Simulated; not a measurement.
Bh+, configuration [Rn] 5f14 6d4 7s2. Method: Dirac Kohn-Sham, LDA (Slater exchange, Perdew-Wang correlation), spin-unpolarised, spherical densities, point nucleus; open shells fill j = l - 1/2 first; computed with a radial shooting solver on a logarithmic mesh with Libxc functionals.

Unscreened Slater integrals over Kohn-Sham orbitals (cm^-1). Large and small components are both included. Empty in this configuration: 6d5/2.

F0(6d3/2,6d3/2): 99849
F2(6d3/2,6d3/2): 52334
F0(6d3/2,7s1/2): 82075
G2(6d3/2,7s1/2): 29372
F0(6d3/2,5f7/2): 125810
F2(6d3/2,5f7/2): 37682
G3(6d3/2,5f7/2): 13161
G5(6d3/2,5f7/2): 10256
F0(6d3/2,5f5/2): 126210
F2(6d3/2,5f5/2): 36722
G1(6d3/2,5f5/2): 14642
G3(6d3/2,5f5/2): 12239
F0(6d3/2,6d5/2): 96154
F2(6d3/2,6d5/2): 50124
G2(6d3/2,6d5/2): 49898
G4(6d3/2,6d5/2): 33001
F0(7s1/2,7s1/2): 73214
F0(7s1/2,5f7/2): 93174
G3(7s1/2,5f7/2): 4251.5
F0(7s1/2,5f5/2): 93361
G3(7s1/2,5f5/2): 4077.4
F0(7s1/2,6d5/2): 80270
G2(7s1/2,6d5/2): 32159
F0(5f7/2,5f7/2): 235280
F2(5f7/2,5f7/2): 118530
F4(5f7/2,5f7/2): 78357
F6(5f7/2,5f7/2): 57949
F0(5f7/2,5f5/2): 238350
F2(5f7/2,5f5/2): 120070
F4(5f7/2,5f5/2): 79400
G2(5f7/2,5f5/2): 119770
G4(5f7/2,5f5/2): 79236
G6(5f7/2,5f5/2): 58620
F0(5f7/2,6d5/2): 118110
F2(5f7/2,6d5/2): 32821
F4(5f7/2,6d5/2): 16006
G1(5f7/2,6d5/2): 12521
G3(5f7/2,6d5/2): 10549
G5(5f7/2,6d5/2): 8293.4
F0(5f5/2,5f5/2): 241560
F2(5f5/2,5f5/2): 121780
F4(5f5/2,5f5/2): 80595
F0(5f5/2,6d5/2): 118440
F2(5f5/2,6d5/2): 31932
F4(5f5/2,6d5/2): 15338
G1(5f5/2,6d5/2): 11348
G3(5f5/2,6d5/2): 9785.1
G5(5f5/2,6d5/2): 7751.5
F0(6d5/2,6d5/2): 92880
F2(6d5/2,6d5/2): 48511
F4(6d5/2,6d5/2): 32023

Cost: the calculation behind this took 0.21 s of wall time on one thread (processor not recorded).
